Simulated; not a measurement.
Reactions of `BNB(C)N`.

Calculated with an electronic-structure code (gas phase, PBE0-D4/def2-TZVP geometries, no zero-point term in ΔE). CCSD(T)/CBS adds triple-zeta CCSD(T) − MP2 to the extrapolated MP2 energy (def2 sets, frozen cores). This one scheme is used for every species. DFT in def2-TZVPP. For Ge outer-core shells are correlated without core-valence functions, which leaves a few kJ/mol of doubt a bond. Scalar relativity is left out up to krypton. Each species was taken in one conformer, which may not be the lowest.

```tsv
reaction	B2PLYP (eV)	CCSD/CBS(def2) (eV)	CCSD(T)/CBS(def2) (eV)
`BNB(C)N` + `C[NH][GeH3]` → `B[N](C)[GeH3]` + `CB(N)N`	-0.25	-0.25	-0.26
`BNB(C)N` + `B[SiH2]O` → `BO[SiH2]B` + `CB(N)N`	-0.12	-0.11	-0.09
`BNB(C)N` + H₂ → `CBN` + `BN`	0.47	0.51	0.55
`BNB(C)N` + H₂O → `CB(N)O` + `BN`	-0.49	-0.40	-0.39
`BNB(C)N` + `BNCC=C` → `BN(B)CC=C` + `CB(N)N`	0.39	0.34	0.35
`BNB(C)N` + H₂S → `CB(N)S` + `BN`	0.08	0.12	0.10
`BNB(C)N` + `OB(S)Cl` → `BSB(O)Cl` + `CB(N)N`	0.62	0.61	0.60
`BNB(C)N` + CH₃SH → `BSC` + `CB(N)N`	0.26	0.29	0.26
`BNB(C)N` + `F[SiH2]N[SiH3]` → `BN([SiH3])[SiH2]F` + `CB(N)N`	0.17	0.15	0.14
```

Largest T1 diagnostic: 0.014, for `BSC`.

Wall times of runs on species here: PBE0-D4/def2-TZVP vibrational analysis (20 runs), 0.15 s to 3.9 min each. They ran on 2 to 4 threads of various AMD EPYC, Arm Neoverse and Intel Xeon processors (where recorded), plus one NVIDIA H100 GPU for 2 of the runs. Some shared hosts and GPUs; development build.
